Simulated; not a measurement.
`C1O[SiH2]C[SiH2]1`. The species carries charge 0 and has multiplicity 1.

```xyz
13

C     0.5139   -0.0712    1.4822
O     1.3701   -0.6816    0.5158
Si    1.1344   -0.2475   -1.0664
C    -0.6875    0.1928   -1.1541
Si   -1.1959    0.1321    0.6578
H     0.9261    0.8948    1.8015
H     0.4851   -0.7151    2.3647
H     1.5405   -1.4008   -1.9060
H     1.9693    0.9349   -1.4200
H    -0.8415    1.1855   -1.5820
H    -1.2555   -0.5260   -1.7475
H    -1.9068    1.3549    1.1208
H    -2.0522   -1.0527    0.9332
```

Q: What are the harmonic wavenumbers in cm⁻¹ at PBE0-D4/def2-TZVP (finite differences of forces, unscaled)? (Estimate.)

A: The calculation gave: 50, 124, 360, 401, 495, 510, 579, 658, 671, 713, 725, 768, 776, 805, 851, 918, 945, 967, 978, 1003, 1087, 1237, 1284, 1395, 1475, 2200, 2214, 2220, 2240, 3021, 3090, 3096, 3148.

Q: Is this a minimum?

A: Yes, all 33 modes are real.

Q: Give the ideal-gas thermochemistry at 298.15 K and 1 bar (rigid rotor, harmonic oscillator; point group C1, symmetry number 1).

A: Zero-point energy 245.3 kJ/mol; H(298) − E = 265.3 kJ/mol; entropy 339.8 J/(mol·K), of which translation 166.8, rotation 112.1, vibration 60.9; G(298) − E = 164.0 kJ/mol. Modes under 100 cm⁻¹ are hindered rotations or soft bends, so the harmonic entropy is rough.

Wall times of runs on this molecule (13 atoms): PBE0-D4/def2-TZVP relaxation, 1.9 min; PBE0-D4/def2-TZVP vibrational analysis, 3.7 min. They ran on 4 threads of Arm Neoverse V1. The hosts were shared with other jobs. The program was a development build.
